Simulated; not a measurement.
Ideal-gas functions of AlBH4OSiTe, SMILES `O[B]1[SiH2][Al]1[TeH]` at 298.15 K and 1 bar, from a frequency run at PBE0-D4/def2-TZVP.

Molar mass 213.51 g/mol, point group C1 (symmetry number 1), electronic degeneracy 1, moments of inertia 112.308, 948.529, 1057.57 u Å². Harmonic wavenumbers (cm⁻¹, unscaled): 74, 77, 115, 174, 265, 292, 326, 420, 453, 477, 517, 550, 593, 646, 1016, 1144, 1393, 1836, 2137, 2144, 3880.

Use S(trans) = R[1.5 ln M + 2.5 ln T − 1.1517]; rotational temperatures θ = 24.2544 K / I; S(rot) = R[ln(√π/σ · √(T³/θAθBθC)) + 1.5]; for each mode x = 1.438777 ν̃/T, S = R[x/(eˣ − 1) − ln(1 − e⁻ˣ)] and H = RT x/(eˣ − 1); 1 cm⁻¹ = 0.0119627 kJ/mol; R = 8.31446 J/(mol·K).

Task: By hand: the entropy, in J/(mol·K).

Result: Translation 175.7. Rotation: θ = 0.216, 0.0256, 0.0229 K, giving 125.6. Vibration, mode by mode: 16.92, 16.59, 13.32, 10.01, 6.81, 6.12, 5.35, 3.73, 3.29, 3.00, 2.58, 2.28, 1.93, 1.58, 0.37, 0.22, 0.08, 0.01, 0.00, 0.00, 0.00, in all 94.2. Electronic 0.0. Sum 395.5 J/(mol·K).

Task: By hand: H − E and G − E in kJ/mol, counted from the electronic energy.

Result: Zero-point energy ½ × 18529 × 0.0119627 = 110.8; thermal vibration 15.0; translation, rotation and pV give 4 RT = 9.9. H − E = 135.7 kJ/mol, and G − E = 135.7 − 298.15 × 395.5/1000 = 17.8 kJ/mol.

Vibration gives 24 % of the entropy, 46.8 J/(mol·K) of it from the modes under 150 cm⁻¹: soft modes count most, and the harmonic formula is weakest for them. The sum counts one conformer and one mirror image; others add a mixing term.

Wall times of runs on this molecule (9 atoms): PBE0-D4/def2-TZVP relaxation, 19 s; PBE0-D4/def2-TZVP vibrational analysis, 92 s. They ran on 4 threads (processor not recorded). The program was a development build.
